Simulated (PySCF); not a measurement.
C6H11GeNSi.
Numbering: `[GeH3:1][CH2:2][SiH2:3][c:4]1[cH:5][cH:6][n:7][cH:8][cH:9]1` (hydrogens: H10, H11, H12 on Ge1; H13, H14 on C2; H15, H16 on Si3; H17 on C5; H18 on C6; H19 on C8; H20 on C9)

Cartesian coordinates in Å at the PBE0-D3(BJ)/def2-SVP level; atoms count from 1:
```
atom  x, y, z in Å
Ge1    2.0145   -0.6146    0.5558
C2     1.8402   -0.1856   -1.3505
Si3    0.2168   -0.7317   -2.1215
C4    -1.2384   -0.0439   -1.1396
C5    -1.7672    1.2272   -1.3986
C6    -2.8048    1.7123   -0.6027
N7    -3.3363    1.0308    0.4085
C8    -2.8424   -0.1782    0.6604
C9    -1.8072   -0.7557   -0.0751
H10    1.0847    0.2826    1.3901
H11    3.4705   -0.4029    1.0126
H12    1.6274   -2.0881    0.7942
H13    1.9616    0.9037   -1.4698
H14    2.6726   -0.6664   -1.8910
H15    0.1331   -2.2248   -2.1023
H16    0.1133   -0.2466   -3.5332
H17   -1.3837    1.8430   -2.2173
H18   -3.2275    2.7053   -0.7971
H19   -3.2946   -0.7262    1.4957
H20   -1.4550   -1.7578    0.1863
```

Level: PBE0/pcSseg-1 in PySCF, non-relativistic, on one gas-phase PBE0-D3(BJ)/def2-SVP geometry that isn't relaxed in the solvent. The solvent is an IEF-PCM continuum (cavity from Bondi-type radii × 1.2). The model holds no explicit solvent molecules, cavitation or dispersion. Spin–orbit coupling is left out although an atom past zinc is present.

```csv
run,E − E(gas) (kcal/mol),HOMO (eV),HOMO–LUMO gap (eV),dipole (D)
gas,0.00,-7.39,6.16,2.24
P,-4.84,-7.56,6.33,3.20
Q,-3.98,-7.52,6.30,3.01
```

Question: The runs were made in acetonitrile and tetrahydrofuran. Which run belongs to which solvent?

Answer: P = acetonitrile, Q = tetrahydrofuran. The dielectric constants are 7.426 (tetrahydrofuran), 35.69 (acetonitrile), and the energy falls further as ε rises. In this model the ground state sees the solvent through ε alone.

Question: How constant is the ratio of the lowering to (ε − 1)/(2ε + 1)?

Answer: 
| solvent | (ε − 1)/(2ε + 1) | E − E(gas) (kcal/mol) | ratio (kcal/mol) | polarisation term (kcal/mol) |
| --- | --- | --- | --- | --- |
| tetrahydrofuran | 0.405 | -3.98 | -9.8 | -4.58 |
| acetonitrile | 0.479 | -4.84 | -10.1 | -5.75 |

The ratio changes by +3.0 % in size from tetrahydrofuran to acetonitrile. The polarisation term is half the interaction of the solute with the induced surface charges.

Timing: 3 timed runs behind this (PBE0/pcSseg-1 NMR shielding; inputs of 20 atoms) took 51 to 65 s of wall time each, on one thread of Arm Neoverse V2. The hosts were shared, so the times are rough.
